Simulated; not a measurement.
Relaxation of C2H8AlN (intended: SMILES C[N](C)[AlH2]; bond C1-N2 stretched by 1.4 A). Method: PBE0/def2-TZVP, restricted.

Input:
```yaml
crystal:
  periodic: [false, false, false]
  atoms:
    - { symbol: C, position_ang: [-0.6838, 2.1609, -0.1846] }
    - { symbol: N, position_ang: [-0.1445, -0.498, 0.743] }
    - { symbol: C, position_ang: [-0.7914, -1.4792, -0.1353] }
    - { symbol: Al, position_ang: [1.765, -0.8098, 0.797] }
    - { symbol: H, position_ang: [-1.7788, 2.3513, -0.1824] }
    - { symbol: H, position_ang: [-0.2214, 2.9045, 0.4997] }
    - { symbol: H, position_ang: [-0.2919, 2.3192, -1.2145] }
    - { symbol: H, position_ang: [-1.8916, -1.3218, -0.1388] }
    - { symbol: H, position_ang: [-0.6097, -2.5082, 0.2434] }
    - { symbol: H, position_ang: [-0.4123, -1.4022, -1.1793] }
    - { symbol: H, position_ang: [2.3242, -2.1593, 0.1517] }
    - { symbol: H, position_ang: [2.7362, 0.4426, 0.6002] }
basis:
  gaussian: { orbitals: def2-TZVP }
hamiltonian:
  xc: pbe0
magnetization:
  spin_polarized: false
relax:
  f_tol: 0.004
  max_steps: 150
  escape_saddle: false
```

Output:

```
[...]
the calculation of the forces begins
reference -10284.79943686 eV, -377.9594080172 hartree; 20, 20 occupied and 158, 158 virtual orbitals, 1146 factors
relax step   6: F+E_penalty+E_count = -10284.79939846 eV  Δ(F+E_penalty+E_count) = -5.594e-1 eV  max|allowed force component| = 4.166e0 eV/Å  Δτ_max = 0.1943 Å  (36 SCF iters, accepted)
these checks for a lower state are left out or cut short: starts, cluster_reference, orbital_swaps, neighbouring_geometries, increment
integrals: 0.09 GiB planned
1146 factors; their error is unknown
mean field: 0.83 GiB planned
mean field evaluation 64: about -10285.2283 eV, gradient 3.9e-1 eV
mean field -10285.22847948 eV, -377.9751750425 hartree, gradient 7.0e-6 eV, S^2 0.000000; 0 other end points of the search recorded, 0 dependent functions left out
the calculation of the forces begins
reference -10285.22851749 eV, -377.9751764394 hartree; 20, 20 occupied and 158, 158 virtual orbitals, 1146 factors
relax step   7: F+E_penalty+E_count = -10285.22847948 eV  Δ(F+E_penalty+E_count) = -4.291e-1 eV  max|allowed force component| = 1.411e0 eV/Å  Δτ_max = 0.1950 Å  (36 SCF iters, accepted)
these checks for a lower state are left out or cut short: starts, cluster_reference, orbital_swaps, neighbouring_geometries, increment
integrals: 0.09 GiB planned
1146 factors; their error is unknown
mean field: 0.84 GiB planned
mean field -10285.36653439 eV, -377.9802484670 hartree, gradient 6.4e-6 eV, S^2 0.000000; 0 other end points of the search recorded, 0 dependent functions left out
the calculation of the forces begins
reference -10285.36657229 eV, -377.9802498599 hartree; 20, 20 occupied and 158, 158 virtual orbitals, 1146 factors
relax step   8: F+E_penalty+E_count = -10285.36653439 eV  Δ(F+E_penalty+E_count) = -1.381e-1 eV  max|allowed force component| = 6.102e-1 eV/Å  Δτ_max = 0.2000 Å  (36 SCF iters, accepted)
these checks for a lower state are left out or cut short: starts, cluster_reference, orbital_swaps, neighbouring_geometries, increment
integrals: 0.09 GiB planned
1146 factors; their error is unknown
mean field: 0.83 GiB planned
mean field -10285.44300418 eV, -377.9830586799 hartree, gradient 1.2e-5 eV, S^2 0.000000; 0 other end points of the search recorded, 0 dependent functions left out
the calculation of the forces begins
reference -10285.44304216 eV, -377.9830600756 hartree; 20, 20 occupied and 158, 158 virtual orbitals, 1146 factors
relax step   9: F+E_penalty+E_count = -10285.44300418 eV  Δ(F+E_penalty+E_count) = -7.647e-2 eV  max|allowed force component| = 3.529e-1 eV/Å  Δτ_max = 0.1944 Å  (29 SCF iters, accepted)
these checks for a lower state are left out or cut short: starts, cluster_reference, orbital_swaps, neighbouring_geometries, increment
integrals: 0.09 GiB planned
1146 factors; their error is unknown
mean field: 0.83 GiB planned
mean field -10285.49600615 eV, -377.9850064662 hartree, gradient 8.5e-6 eV, S^2 0.000000; 0 other end points of the search recorded, 0 dependent functions left out
the calculation of the forces begins
reference -10285.49604406 eV, -377.9850078597 hartree; 20, 20 occupied and 158, 158 virtual orbitals, 1146 factors
relax step  10: F+E_penalty+E_count = -10285.49600615 eV  Δ(F+E_penalty+E_count) = -5.300e-2 eV  max|allowed force component| = 1.012e-1 eV/Å  Δτ_max = 0.1999 Å  (29 SCF iters, accepted)
these checks for a lower state are left out or cut short: starts, cluster_reference, orbital_swaps, neighbouring_geometries, increment
integrals: 0.09 GiB planned
1146 factors; their error is unknown
mean field: 0.83 GiB planned
mean field evaluation 96: about -10285.4911 eV, gradient 6.1e-6 eV
mean field -10285.49114467 eV, -377.9848278104 hartree, gradient 6.2e-6 eV, S^2 0.000000; 0 other end points of the search recorded, 0 dependent functions left out
the calculation of the forces begins
reference -10285.49118263 eV, -377.9848292052 hartree; 20, 20 occupied and 158, 158 virtual orbitals, 1146 factors
relax step  11: F+E_penalty+E_count = -10285.49114467 eV  Δ(F+E_penalty+E_count) = +4.861e-3 eV  max|allowed force component| = 4.234e-1 eV/Å  Δτ_max = 0.0642 Å  (29 SCF iters, rejected (line search))
these checks for a lower state are left out or cut short: starts, cluster_reference, orbital_swaps, neighbouring_geometries, increment
integrals: 0.09 GiB planned
1146 factors; their error is unknown
mean field: 0.83 GiB planned
mean field -10285.49897569 eV, -377.9851155951 hartree, gradient 6.4e-6 eV, S^2 0.000000; 0 other end points of the search recorded, 0 dependent functions left out
the calculation of the forces begins
reference -10285.49901358 eV, -377.9851169875 hartree; 20, 20 occupied and 158, 158 virtual orbitals, 1146 factors
relax step  12: F+E_penalty+E_count = -10285.49897569 eV  Δ(F+E_penalty+E_count) = -2.970e-3 eV  max|allowed force component| = 3.588e-2 eV/Å  Δτ_max = 0.0313 Å  (30 SCF iters, accepted)
these checks for a lower state are left out or cut short: starts, cluster_reference, orbital_swaps, neighbouring_geometries, increment
integrals: 0.09 GiB planned
1146 factors; their error is unknown
mean field: 0.84 GiB planned
mean field -10285.50028598 eV, -377.9851637471 hartree, gradient 6.3e-6 eV, S^2 0.000000; 0 other end points of the search recorded, 0 dependent functions left out
the calculation of the forces begins
reference -10285.50032383 eV, -377.9851651382 hartree; 20, 20 occupied and 158, 158 virtual orbitals, 1146 factors
relax step  13: F+E_penalty+E_count = -10285.50028598 eV  Δ(F+E_penalty+E_count) = -1.310e-3 eV  max|allowed force component| = 4.217e-2 eV/Å  Δτ_max = 0.0502 Å  (30 SCF iters, accepted)
these checks for a lower state are left out or cut short: starts, cluster_reference, orbital_swaps, neighbouring_geometries, increment
integrals: 0.09 GiB planned
1146 factors; their error is unknown
mean field: 0.83 GiB planned
mean field -10285.50029415 eV, -377.9851640476 hartree, gradient 6.4e-6 eV, S^2 0.000000; 0 other end points of the search recorded, 0 dependent functions left out
the calculation of the forces begins
reference -10285.50033199 eV, -377.9851654381 hartree; 20, 20 occupied and 158, 158 virtual orbitals, 1146 factors
relax step  14: F+E_penalty+E_count = -10285.50029415 eV  Δ(F+E_penalty+E_count) = -8.175e-6 eV  max|allowed force component| = 2.924e-2 eV/Å  Δτ_max = 0.0126 Å  (31 SCF iters, accepted)
these checks for a lower state are left out or cut short: starts, cluster_reference, orbital_swaps, neighbouring_geometries, increment
integrals: 0.09 GiB planned
1146 factors; their error is unknown
mean field: 0.83 GiB planned
mean field -10285.50047127 eV, -377.9851705566 hartree, gradient 6.4e-6 eV, S^2 0.000000; 0 other end points of the search recorded, 0 dependent functions left out
the calculation of the forces begins
reference -10285.50050911 eV, -377.9851719472 hartree; 20, 20 occupied and 158, 158 virtual orbitals, 1146 factors
relax step  15: F+E_penalty+E_count = -10285.50047127 eV  Δ(F+E_penalty+E_count) = -1.771e-4 eV  max|allowed force component| = 2.115e-3 eV/Å  Δτ_max = 0.0092 Å  (31 SCF iters, accepted)
integrals: 0.09 GiB planned
1146 factors; their error is unknown
mean field: 0.83 GiB planned
mean field evaluation 128: about -10285.5003 eV, gradient 3.9e-1 eV
mean field -10285.50047127 eV, -377.9851705566 hartree, gradient 6.4e-6 eV, S^2 0.000000; 1 other end points of the search recorded, 0 dependent functions left out
the calculation of the forces begins
reference -10285.50050911 eV, -377.9851719472 hartree; 20, 20 occupied and 158, 158 virtual orbitals, 1146 factors
Total energy: -10285.50050911 eV, -377.9851719472 hartree
Atom 0 at    -0.436866     1.319982    -0.155213 Å, force    -0.000497     0.000359    -0.000030 eV/Å
Atom 1 at     0.075056    -0.016841     0.029324 Å, force    -0.002077     0.000583     0.000060 eV/Å
Atom 2 at    -0.872542    -1.027834    -0.374542 Å, force    -0.000396    -0.000227     0.000146 eV/Å
Atom 3 at     1.684576    -0.375948     0.681019 Å, force     0.002115    -0.000570     0.000634 eV/Å
Atom 4 at    -1.352339     1.486381     0.430494 Å, force    -0.000303     0.000258    -0.000401 eV/Å
Atom 5 at     0.300065     2.063486     0.157385 Å, force    -0.000080    -0.000267     0.000099 eV/Å
Atom 6 at    -0.686495     1.515308    -1.207997 Å, force     0.000351    -0.000659     0.000030 eV/Å
Atom 7 at    -1.806580    -0.959044     0.201363 Å, force    -0.000249    -0.000234    -0.000231 eV/Å
Atom 8 at    -0.459567    -2.028021    -0.224007 Å, force     0.000175     0.000325     0.000096 eV/Å
Atom 9 at    -1.139528    -0.930156    -1.436617 Å, force     0.000498     0.000542     0.000066 eV/Å
Atom 10 at     2.092143    -1.900623     0.821063 Å, force     0.000049    -0.000142    -0.000274 eV/Å
Atom 11 at     2.602076     0.853310     1.077829 Å, force     0.000415     0.000032    -0.000196 eV/Å
Dipole moment:    -0.194347     0.043292    -0.078421 e Å
```

Vibrations at the relaxed geometry, end of the output:

```
Atom 4 at    -1.352339     1.486381     0.430494 Å, force    -0.000333     0.000156    -0.000450 eV/Å
Atom 5 at     0.300065     2.063486     0.157385 Å, force    -0.000105    -0.000243     0.000098 eV/Å
Atom 6 at    -0.686495     1.515308    -1.207997 Å, force     0.000388    -0.000565    -0.000020 eV/Å
Atom 7 at    -1.806580    -0.959044     0.201363 Å, force    -0.000260    -0.000179    -0.000194 eV/Å
Atom 8 at    -0.459567    -2.028021    -0.224007 Å, force     0.000151     0.000342     0.000082 eV/Å
Atom 9 at    -1.139528    -0.930156    -1.436617 Å, force     0.000429     0.000423     0.000120 eV/Å
Atom 10 at     2.092143    -1.900623     0.821063 Å, force    -0.000001    -0.000165    -0.000306 eV/Å
Atom 11 at     2.602076     0.853310     1.077829 Å, force     0.000409     0.000055    -0.000193 eV/Å
Dipole moment:    -0.194340     0.043292    -0.078418 e Å
Vibrations: 210.92 216.25 241.74 277.03 300.74 356.02 538.33 585.48 643.26 770.59 1030.45 1088.62 1115.18 1168.74 1222.25 1314.86 1439.04 1464.84 1470.34 1479.22 1497.68 1518.36 1928.39 1936.03 2979.85 2985.06 3017.83 3026.58 3107.57 3108.92 cm⁻¹, zero-point energy 2.606158 eV
```

Outcome: the intended bonds are there; minimum. Bonds are judged by distance (1.2 times the sum of covalent radii, 1.32 for bridging hydrogen, 1.5 where pieces are held stiffly; atoms across a flat four-ring of two O, N, S or halogen bridges, and doubly bridged s-block atoms, are not joined).
